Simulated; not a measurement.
Calculated with an electronic-structure code (gas phase, PBE0-D4/def2-TZVP geometries, no zero-point term in ΔE). CCSD(T)/CBS is the MP2 limit (def2-TZVPP, def2-QZVPP) plus CCSD(T) − MP2 in def2-TZVPP, frozen cores. Functionals use def2-TZVPP. B3LYP here is the variant with VWN-RPA as its local correlation; programs differ in this. For Br, Ge outer-core shells are correlated without core-valence functions, which leaves a few kJ/mol of doubt a bond. Scalar relativity is left out up to krypton.

`[Br][GeH2][Br]` + `FC([SiH3])Br` → `[F][GeH2][Br]` + `[SiH3]C(Br)Br`  (redistribution)

```csv
level,ΔE (kcal/mol),difference from CCSD(T)/CBS
r2SCAN-D4,-1.3,2.8
B3LYP-D4,-1.6,2.5
ωB97X-V,-1.9,2.2
ωB97M-V,-1.9,2.2
B2PLYP,-3.0,1.1
r2SCAN,-1.2,2.9
PBE0,-0.3,3.8
B3LYP,-0.7,3.4
CCSD/def2-TZVPP,-3.6,0.5
CCSD(T)/def2-TZVPP,-4.1,0.0
HF/def2-QZVPP,-0.4,3.7
MP2/def2-QZVPP,-6.7,-2.6
SCS-MP2/def2-QZVPP,-6.2,-2.1
HF/CBS(def2),-0.5,3.6
MP2/CBS(def2),-6.5,-2.4
CCSD/CBS(def2),-3.6,0.5
CCSD(T)/CBS,-4.1,0
```

Largest T1 diagnostic among the species: 0.010.

The D4 term adds −0.9 kcal/mol with B3LYP and −0.4 kcal/mol with PBE0; it sums over pairs of atoms, weighted by their polarisabilities, and B3LYP, whose exchange is more repulsive, gets the larger term. In def2-TZVPP, CCSD(T) changes the Hartree–Fock value by −4.4 kcal/mol (the triples alone add −0.6 kcal/mol) and MP2 changes it by −6.7 kcal/mol.

CCSD(T)/CBS has its own doubt, a few kJ/mol and more with outer-core shells, so smaller differences from it don't rank the levels.

Wall-clock times of runs on species here (5 to 8 atoms): PBE0-D4/def2-TZVPP single point (4 runs), 1.8 to 3.9 s each; B97M-V/def2-TZVPP single point (2 runs), 3.5 to 8 s each; MP2/def2-QZVPP single point (4 runs), 11 to 25 s each; CCSD(T)/def2-TZVPP single point (4 runs), 14 s to 3.4 min each. They ran on 2 to 4 threads of Arm Neoverse V1 (where recorded). Some hosts were shared, and the program was a development build.
